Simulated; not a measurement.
Isoelectronic series with 22 electrons, each ion in its NIST ground configuration. Calculated with a radial shooting solver on a logarithmic mesh with Libxc functionals: Dirac Kohn-Sham, LDA (Slater exchange, Perdew-Wang correlation), spin-unpolarised, spherical densities, point nucleus; open shells fill j = l - 1/2 first. Total energies (hartree) and orbital eigenvalues (eV) (* marks an orbital that is empty in some or all of the ions):

| ion | configuration | E (hartree) | 3d5/2* | 3d3/2 | 3p3/2 |
|---|---|---|---|---|---|
| Ti | [Ar] 3d2 4s2 | -851.73522 | -4.4325 | -4.4791 | -38.5431 |
| Zn8+ | [Ar] 3d4 | -1769.87662 | -186.0140 | -186.6003 | -260.8758 |
| Sr16+ | [Ar] 3d4 | -3048.68622 | -582.3801 | -584.9234 | -699.7229 |
| Pd24+ | [Ar] 3d4 | -4699.28440 | -1174.638 | -1181.895 | -1337.034 |
| Xe32+ | [Ar] 3d4 | -6738.46752 | -1961.077 | -1977.630 | -2173.565 |
| Sm40+ | [Ar] 3d4 | -9188.8558 | -2941.447 | -2974.205 | -3211.770 |
| Yb48+ | [Ar] 3d4 | -12080.5476 | -4116.027 | -4174.755 | -4455.076 |
| Pt56+ | [Ar] 3d4 | -15453.8583 | -5485.377 | -5583.278 | -5907.742 |
| Rn64+ | [Ar] 3d4 | -19363.8450 | -7050.234 | -7204.574 | -7574.812 |
| Pu72+ | [Ar] 3d4 | -23888.1785 | -8811.432 | -9044.218 | -9462.087 |
| No80+ | [Ar] 3d4 | -29141.9598 | -10769.79 | -11108.49 | -11576.05 |
| Ds88+ | [Ar] 3d4 | -35308.8874 | -12925.93 | -13404.23 | -13923.63 |

Time and hardware: 12 timed runs behind this took 0.09 to 0.12 s of wall time each (median 0.1 s), on one thread (processor not recorded).
